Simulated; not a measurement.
Starting geometry of a relaxation: C5H10Si, drawn as C[Si][C@H]1C[C@@H]1C.

```xyz
16

C     -2.0320     0.6470     0.1277
C      0.0630    -0.8253    -0.1710
C     -0.7095     0.1480     0.7097
Si     1.9268    -0.7295     0.0229
C     -0.6793    -1.3344     1.0590
C      2.5792     0.6686    -1.0269
H     -1.8419     1.5610    -0.4722
H     -2.7217     0.9036     0.9583
H     -2.5233    -0.1089    -0.5228
H     -0.4039    -1.0918    -1.1434
H     -0.1248     0.8035     1.3911
H     -0.0509    -1.5753     1.9431
H     -1.6053    -1.9034     0.8282
H      2.3245     0.4821    -2.0904
H      2.1180     1.6226    -0.6981
H      3.6810     0.7320    -0.9153
```
Charge 0, spin multiplicity 1.

**Question.** What does the optimisation end at, by B3LYP (VWN5)/def2-TZVP, restricted?

**Answer.** After 18 energy evaluations the energy has fallen by 11.8 kcal/mol and the intended bonds are there. The end point (C1): minimum.

Final geometry:
```xyz
16

C     -2.2147     0.6734     0.3533
C      0.2051    -0.2984    -0.0006
C     -0.9414     0.1150     0.9410
Si     1.9677     0.0709     0.5090
C     -0.6040    -1.3179     0.8258
C      2.7259     0.3923    -1.2156
H     -2.1073     1.7322     0.1044
H     -3.0431     0.5794     1.0611
H     -2.4933     0.1415    -0.5593
H     -0.0751    -0.2762    -1.0510
H     -0.6262     0.5981     1.8611
H     -0.1053    -1.8082     1.6533
H     -1.2715    -1.9594     0.2633
H      2.6105    -0.4974    -1.8473
H      2.1879     1.2031    -1.7221
H      3.7848     0.6514    -1.1766
```

Another start of this set ends 48.1 kcal/mol lower at this level (C[SiH]1CC=CC1; Cs). Bonds are judged by distance (1.2 times the sum of covalent radii, 1.32 for bridging hydrogen, 1.5 where pieces are held stiffly; atoms across a flat four-ring of two O, N, S or halogen bridges, and doubly bridged s-block atoms, are not joined).
